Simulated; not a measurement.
The numbers below are computed, except where a source is named.
Ionisation ladder of tin, from Sn I to Sn VI. Each ion is in the ground configuration listed by NIST, and IE = E(next ion) - E(this ion). Code: a radial shooting solver on a logarithmic mesh with Libxc functionals. Model: scalar-relativistic Kohn-Sham, BLYP, spin-polarised, spherical densities, finite nucleus; open shells are filled with parallel spins first (spin-orbit coupling, left out, can overturn this in heavy ions); Fermi nuclear charge, rms radius 4.6519 fm.

species      configuration  E (hartree)  IE, Delta-SCF (eV)  -e(HOMO) (eV)     HOMO  <r> HOMO (bohr)  IE, NIST (eV)    kind  error (eV)
Sn I     [Kr] 4d10 5s2 5p2  -6177.68636               7.109          3.907    5p up             3.22          7.344    exp.      -0.235
Sn II    [Kr] 4d10 5s2 5p1  -6177.42513              14.133         10.488    5p up             2.90         14.633    exp.      -0.500
Sn III       [Kr] 4d10 5s2  -6176.90576              30.854         26.150       5s             2.22         30.506    exp.      +0.348
Sn IV        [Kr] 4d10 5s1  -6175.77188              41.611         36.579    5s up             2.12          40.74    exp.      +0.871
Sn V             [Kr] 4d10  -6174.24269              76.632         67.526       4d             1.07          77.03    exp.      -0.398
Sn VI             [Kr] 4d9  -6171.42653              95.517         85.934  4d down             1.04             94  theory      +1.517

Reference values: NIST Atomic Spectra Database (exp. = measured, semi-emp. = semi-empirical, theory = theoretical value adopted there). The ionisation energy per charge of the ion left behind rises most, in proportion, at Sn V ([Kr] 4d10), from 10.403 to 15.326 eV. Against the entries that are not theoretical the mean signed error is -0.8 % and the largest -3.4 %. Open shells are spherical and high-spin; term and fine-structure splittings are not resolved. Spin-orbit splitting is averaged out at the scalar-relativistic level.

Cost: 7 timed runs behind this needed 0.2 to 3.8 s of wall time each (median 0.29 s), on one thread (processor not recorded).
